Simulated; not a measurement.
CH$_{9}$GaSi$_{2}$, SMILES `[SiH3][CH]([SiH3])[GaH2]`, one more setting.

```yaml
crystal:
  periodic: [false, false, false]
  atoms:
    - {symbol: Si, position_ang: [-0.723109, 1.397473, -0.654772]}
    - {symbol: C, position_ang: [-0.416973, -0.350878, -0.072457]}
    - {symbol: Si, position_ang: [1.186530, -1.006565, -0.765546]}
    - {symbol: Ga, position_ang: [-0.433418, -0.386910, 1.900260]}
    - {symbol: H, position_ang: [-1.118989, 1.429578, -2.088876]}
    - {symbol: H, position_ang: [-1.810916, 2.051241, 0.130798]}
    - {symbol: H, position_ang: [0.509320, 2.211905, -0.479791]}
    - {symbol: H, position_ang: [-1.237389, -0.987197, -0.422781]}
    - {symbol: H, position_ang: [1.242625, -0.872119, -2.248158]}
    - {symbol: H, position_ang: [2.332767, -0.255498, -0.186330]}
    - {symbol: H, position_ang: [1.362156, -2.447714, -0.430071]}
    - {symbol: H, position_ang: [-1.487855, -1.284834, 2.635173]}
    - {symbol: H, position_ang: [0.595262, 0.501538, 2.682552]}
basis:
  gaussian: {orbitals: def2-TZVP}
magnetization: {spin_polarized: false, initial_magnetization: 2}
hamiltonian: {xc: {name: PBE}}
correlation: {method: rpa, electrons: all}
scf: {lower_state_search: full}
```

```sh
$ dft run in.yaml --threads 4 --pin off --events-out ev --progress --plain --max-ram 10444MiB
```

It prints (some lines left out):

```
Functional definition: PBE
1401 factors; integrals over basis functions are off by at most 1.2e-3 eV
mean field evaluation 1: about -69281.0666 eV, gradient 7.8e1 eV
mean field evaluation 2: about -69281.0510 eV, gradient 7.8e1 eV
mean field evaluation 4: about -69283.4276 eV, gradient 4.2e1 eV
mean field evaluation 8: about -69294.2855 eV, gradient 1.0e1 eV
mean field evaluation 16: about -69293.4567 eV, gradient 1.4e1 eV
mean field evaluation 32: about -69291.6782 eV, gradient 1.5e1 eV
mean field evaluation 64: about -69290.0829 eV, gradient 5.7e0 eV
mean field evaluation 96: about -69294.8893 eV, gradient 1.3e-1 eV
mean field -69294.89007952 eV, -2546.5402406589 hartree, gradient 6.8e-6 eV, S^2 2.000000; 15 other end points of the search recorded, 0 dependent functions left out
mean field evaluation 320: about -69227.4751 eV, gradient 2.0e0 eV
reference -69224.96303715 eV, -2543.9704692500 hartree; 38, 36 occupied and 169, 171 virtual orbitals, 1401 factors
Error: the energy between an occupied orbital and the lowest state that it is excited into in its spin channel is -0.1497 eV and must be positive: a state without a gap has no random-phase energy
```

It took 48 s on 4 threads of an Arm Neoverse V2 on a shared host, with 0.87 GiB of host memory at the peak.
